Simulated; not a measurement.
Cost and result up the ladder for AlMe2(k2-BH4) (C₂H₁₀AlB) (14 atoms). Total charge 0; singlet. Geometry: B3LYP-D4/def2-SVP.

```
atom   x (Å)   y (Å)   z (Å)
 Al1  -0.010  -0.045  -0.179
  B2   0.114   0.484   1.953
  C3   1.505   0.474  -1.293
  C4  -1.624  -0.981  -0.750
  H5   1.978  -0.409  -1.758
  H6   2.281   1.008  -0.721
  H7   1.186   1.131  -2.120
  H8  -2.317  -1.169   0.086
  H9  -1.380  -1.954  -1.211
 H10  -2.171  -0.401  -1.514
 H11   1.084   1.066   2.374
 H12  -0.788   0.192   2.701
 H13   0.529  -0.606   1.414
 H14  -0.388   1.208   1.018
```

The program on 2 threads of Arm Neoverse V1 on a shared host. Times are rough, and most runs start from the orbitals of an earlier one. PBE0-D4/def2-TZVP serves as the yardstick here, not as an exact answer. Differences are given only for rows in sets of like size (and for xTB, whose basis is part of the method), since another set adds its own error. Binding counts from free atoms at the same level (Al doublet, B doublet, C triplet, H doublet; other spins of the atoms weren't run), without zero-point energy or a counterpoise term.

Correlated methods freeze 8 core orbitals.

Correlated methods converge slowly with the basis.

| level | functions | wall time |
| --- | --- | --- |
| PBE-D4/def2-SVP | 110 | 1.6 s |
| PBE0-D4/def2-SVP | 110 | 1.6 s |
| BLYP-D4/def2-TZVP | 190 | 3.1 s |
| PBE-D4/def2-TZVP (with forces) | 190 | 3.3 s |
| PBE0-D4/def2-TZVP | 190 | 3.5 s |
| r2SCAN-D4/def2-TZVP | 190 | 5.5 s |
| B97M-V/def2-TZVP | 190 | 12 s |
| CCSD(T)/def2-TZVP | 190 | 55 s |

Task: Estimate what each level gives for the binding energy per atom (eV).

Result: 
| level | binding energy per atom (eV) | difference from PBE0-D4/def2-TZVP (eV) |
| --- | --- | --- |
| PBE-D4/def2-SVP | 3.59 | – |
| PBE0-D4/def2-SVP | 3.58 | – |
| BLYP-D4/def2-TZVP | 3.53 | -0.03 |
| PBE-D4/def2-TZVP (with forces) | 3.58 | 0.02 |
| PBE0-D4/def2-TZVP | 3.56 | 0.00 |
| r2SCAN-D4/def2-TZVP | 3.58 | 0.02 |
| B97M-V/def2-TZVP | 3.58 | 0.02 |
| CCSD(T)/def2-TZVP | 3.44 | -0.12 |
